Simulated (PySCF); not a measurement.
Finite-field polarisability of Ge- (germanium, charge -1)

[Ar] 3d10 4s2 4p3, high-spin 4S determinant. All numbers are calculated (PySCF 2.14, scalar relativity through the core potential, in aug-cc-pVDZ-PP with ECP10MDF). Frozen: 3s2 3p6 3d10. Energy changes in a uniform field (μhartree):

| axis | F (au) | HF | MP2 | CCSD | CCSD(T) |
| --- | --- | --- | --- | --- | --- |
| x | 0.0014 | -100.375 | -99.071 | -101.191 | -101.895 |
| x | 0.0028 | -402.114 | -396.726 | -405.241 | -408.036 |

Derive α along x at CCSD(T) from the two fields.

With ΔE = −αF²/2 − γF⁴/24, α = −(16 ΔE(F) − ΔE(2F))/(6F²) = 103.9 bohr³.

And the mean polarisability at each level?

HF 102.4, MP2 101.1, CCSD 103.2, CCSD(T) 103.9 bohr³.

The polarisability of an anion needs two sets of diffuse s and p functions; this basis lacks them, so these values show the method and not the converged property.

A double-zeta set is small for polarisabilities.

Time and hardware: the PySCF run behind this took 1.6 s (wall time) on one thread of Arm Neoverse N1. The host was shared with other jobs. Work shared with other runs, such as the integrals, isn't counted.
